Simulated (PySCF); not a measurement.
B3LYP has the VWN-RPA correlation part, as in Gaussian. Delta-SCF ions had no search for a lower state. Excitations are Tamm–Dancoff values on a coarser integration grid.

ortho-As2B10H10 (charge 0, multiplicity 1)

These are B3LYP-D3(BJ)/def2-SVPD // PBE0-D3(BJ)/def2-SVP run with PySCF 2.14.0 values and carry that method's errors.

| Quantity | Value |
|---|---|
| HOMO | -8.36 eV |
| dipole moment | 3.93 D |
| LUMO | -2.19 eV |
| HOMO–LUMO gap | 6.17 eV |
| S1 excitation (TDA) | 5.31 eV |
| S1 oscillator strength | 0.003 |
| T1 excitation (TDA) | 4.90 eV |
| S1–T1 gap (TDA) | 0.41 eV |
| vertical ionisation energy (Delta-SCF) | 10.10 eV |
| vertical electron affinity (Delta-SCF) | 0.53 eV |
| total energy | -4725.9110 Ha |
| cost | about 24 core-minutes (a rough figure) |

```xyz
22

As    -1.1335     1.8441     1.0283
As     0.7447     2.2024    -0.5810
B     -0.5496    -1.3450     0.4366
B      1.0102    -0.7054     1.0218
B     -1.1223     1.0916    -1.0667
B      0.9189     1.0261     1.3008
B     -0.5109    -0.0706     1.6663
B      0.7837    -1.0906    -0.7059
B     -0.8805    -0.6446    -1.1710
B      0.4803     0.3891    -1.6311
B      1.6942     0.3501    -0.2232
B     -1.7248    -0.0316     0.2584
H     -0.9359    -2.4399     0.7393
H      1.7420    -1.3337     1.7360
H     -1.8500     1.7321    -1.7733
H      1.5276     1.6235     2.1443
H     -0.8589    -0.2308     2.8049
H      1.3626    -2.0014    -1.2302
H     -1.4957    -1.2297    -2.0194
H      0.8284     0.5476    -2.7699
H      2.8758     0.4818    -0.3953
H     -2.9062    -0.1650     0.4303
```
Charge 0, spin multiplicity 1.
